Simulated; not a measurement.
Reactions of CH8Ge2, SMILES `[CH3][GeH2][GeH3]`.

Program: an electronic-structure code. Geometries: PBE0-D4/def2-TZVP. ΔE: electronic, gas phase. CCSD(T)/CBS is the MP2 limit (def2-TZVPP, def2-QZVPP) plus CCSD(T) − MP2 in def2-TZVPP, frozen cores. This one scheme is used for every species. DFT in def2-TZVPP. Open shells (•) are unrestricted, without spin–orbit coupling. Elements past krypton have def2 core potentials. For Ge, In, Se outer-core shells are correlated without core-valence functions, which leaves a few kJ/mol of doubt a bond. Scalar relativity is left out up to krypton. Each species was taken in one conformer, which may not be the lowest.

```json
{"reaction": "`[CH3][GeH2][GeH3]` + H₂S → `[SH][GeH3]` + `[CH3][GeH3]`", "PBE-D4 (kJ/mol)": "-8", "HF/CBS(def2) (kJ/mol)": "-26", "CCSD(T)/CBS(def2) (kJ/mol)": "-10"}
{"reaction": "`[CH3][GeH2][GeH3]` + H₂Se → `[GeH3][SeH]` + `[CH3][GeH3]`", "PBE-D4 (kJ/mol)": "-20", "HF/CBS(def2) (kJ/mol)": "-39", "CCSD(T)/CBS(def2) (kJ/mol)": "-23"}
{"reaction": "`[CH3][GeH2][GeH3]` + `[Cl][InH2]` → `[Cl][InH][GeH3]` + `[CH3][GeH3]`", "PBE-D4 (kJ/mol)": "-25", "HF/CBS(def2) (kJ/mol)": "-29", "CCSD(T)/CBS(def2) (kJ/mol)": "-28"}
{"reaction": "`[CH3][GeH2][GeH3]` + `[NH2][Al]([OH])[SiH3]` → `C[O][Al]([NH2])[SiH3]` + `[GeH3][GeH3]`", "PBE-D4 (kJ/mol)": "84", "HF/CBS(def2) (kJ/mol)": "70", "CCSD(T)/CBS(def2) (kJ/mol)": "92"}
{"reaction": "`[CH3][GeH2][GeH3]` + `OC(O)O` → `OC(O)[O][GeH3]` + `[CH3][GeH3]`", "PBE-D4 (kJ/mol)": "16", "HF/CBS(def2) (kJ/mol)": "-13", "CCSD(T)/CBS(def2) (kJ/mol)": "6"}
{"reaction": "`[CH3][GeH2][GeH3]` + `[F][Al]1[CH2][SiH2]1` → `[CH3][GeH2][F]` + `[GeH3][Al]1[CH2][SiH2]1`", "PBE-D4 (kJ/mol)": "98", "HF/CBS(def2) (kJ/mol)": "95", "CCSD(T)/CBS(def2) (kJ/mol)": "108"}
{"reaction": "`[CH3][GeH2][GeH3]` + `CF` → `F[CH2][GeH2][GeH3]` + CH₄", "PBE-D4 (kJ/mol)": "5", "HF/CBS(def2) (kJ/mol)": "16", "CCSD(T)/CBS(def2) (kJ/mol)": "11"}
{"reaction": "`[CH3][GeH2][GeH3]` + HCl → `[Cl][GeH2][GeH3]` + CH₄", "PBE-D4 (kJ/mol)": "-91", "HF/CBS(def2) (kJ/mol)": "-108", "CCSD(T)/CBS(def2) (kJ/mol)": "-87"}
{"reaction": "`[CH3][GeH2][GeH3]` + H₂Se → `[CH3][GeH2][SeH]` + GeH₄", "PBE-D4 (kJ/mol)": "-28", "HF/CBS(def2) (kJ/mol)": "-44", "CCSD(T)/CBS(def2) (kJ/mol)": "-31"}
{"reaction": "`[CH3][GeH2][GeH3]` → `[CH3][GeH2]`• + `[GeH3]`•", "PBE-D4 (kJ/mol)": "301", "HF/CBS(def2) (kJ/mol)": "212", "CCSD(T)/CBS(def2) (kJ/mol)": "319"}
```

Largest T1 diagnostic: 0.014, for `[F][Al]1[CH2][SiH2]1`.

Wall-clock times of runs on species here (2 to 13 atoms): PBE-D4/def2-TZVPP single point (25 runs), 0.2 to 3.8 s each on 2 to 4 threads; CCSD(T)/def2-QZVPP single point (10 runs), 0.95 to 33 s each on 2 to 4 threads, plus one NVIDIA H100 GPU for 2 of the runs; MP2/def2-QZVPP single point (15 runs), 4.5 to 37 s each on 2 to 4 threads, plus one NVIDIA H100 GPU for one of the runs; PBE0-D4/def2-TZVP vibrational analysis (21 runs), 1.5 s to 2.8 min each on 2 to 4 threads. They ran on various AMD EPYC, Arm Neoverse and Intel Xeon processors (where recorded). Some hosts and some GPUs were shared with other jobs. The program was a development build.
